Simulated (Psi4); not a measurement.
H₄Al₂Br₂, singlet, at a GFN2-xTB geometry (such geometries of metal compounds can be far from the true shape). Base run: Psi4 1.11 with PBE/cc-pVDZ.

Input for Psi4:
```
memory 2 GB

molecule mol {
0 1
  Al    1.642276    0.010345    0.004045
  Al   -1.642220   -0.010356   -0.014179
  Br   -0.011294    1.791732    0.000344
  H     2.309321    0.016102    1.384940
  H     2.311322    0.013001   -1.376158
  Br    0.011268   -1.791727    0.004384
  H    -2.324566   -0.013104    1.359229
  H    -2.295890   -0.016036   -1.401721
}

set basis cc-pvdz
set reference rks

energy('pbe')
print_variables()
```

The base run was repeated with changes; each row names its change, and settings that it needs were set with it.

| change | basis functions | E (Eh) | outcome |
|---|---|---|---|
| base | 110 | -5634.57199 | converged |
| basis = cc-pVDZ-DK; relativity = spin-free X2C (with scf_type pk) | 110 | -5699.60165 | converged |
| basis = cc-pVTZ-DK; relativity = spin-free X2C (with scf_type pk) | 210 | - | cut at the time limit |
| basis = cc-pVDZ-DK; relativity = none (with scf_type pk) | 110 | -5595.18529 | converged |
| basis = cc-pVTZ-DK; relativity = none (with scf_type pk) | 210 | - | cut at the time limit |

Absolute energies of different levels of theory aren't comparable as measures of quality.

Basis sets contracted for a relativistic Hamiltonian are a mismatch without it, so the rows without relativity aren't non-relativistic limits. No row has spin-orbit coupling; sets with core potentials leave out the core electrons.
